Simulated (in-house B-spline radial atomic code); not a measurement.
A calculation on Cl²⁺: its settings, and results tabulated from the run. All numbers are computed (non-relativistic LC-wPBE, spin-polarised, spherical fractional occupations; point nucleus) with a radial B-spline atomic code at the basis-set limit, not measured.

Command:
```bash
python run_scf.py task.json out
```
Settings:
```
Z                17
configuration    [Ne] 3s2 3p3
hamiltonian      nr
method           lc_wpbe
spin_polarised   True
```

Output (hartree, bohr):
```
 radial grid: 46 intervals, B-splines of order 8, outer radius 25.5556 bohr

 iter        energy (Eh)    residual
    1        -456.921446    2.51e-01
    2        -458.540302    9.71e-02
    3        -458.664203    3.01e-02
    4        -458.678102    1.22e-02
    5        -458.680067    3.86e-03
    6        -458.680253    3.63e-04
    7        -458.680256    7.27e-05
    8        -458.680256    8.40e-06
    9        -458.680256    7.72e-07
   10        -458.680256    4.22e-08

 total energy                      -458.68026
 kinetic                             458.1428
 electron-nucleus                  -1076.9010
 Hartree                             187.4354
 exact exchange                       -3.2019
 exchange-correlation                -24.1555

 orbital      occ     eigenvalue          <r>       <r^2>       <1/r>     <1/r^3>       r_max
 1s up      1.000      -101.9901    0.0914074   0.0112294      16.553           -      0.0599
 1s down    1.000      -101.9689    0.0913938   0.0112258     16.5549           -     0.05989
 2s up      1.000       -10.4689      0.44609    0.236448     3.28782           -      0.3633
 2s down    1.000       -10.4476     0.445746    0.235851     3.28741           -      0.3635
 2p up      3.000        -8.2849      0.40707     0.20643     3.20162     101.209      0.3021
 2p down    3.000        -8.2563     0.407002    0.206143     3.20009     101.042      0.3026
 3s up      1.000        -1.9247      1.45033     2.41383    0.949899           -       1.258
 3s down    1.000        -1.7228      1.45245      2.4312     0.95402           -        1.25
 3p up      3.000        -1.3967      1.58396     2.91818    0.851629     9.87956       1.346
```

The run behind this took 0.17 s (wall time) on one thread (processor not recorded).
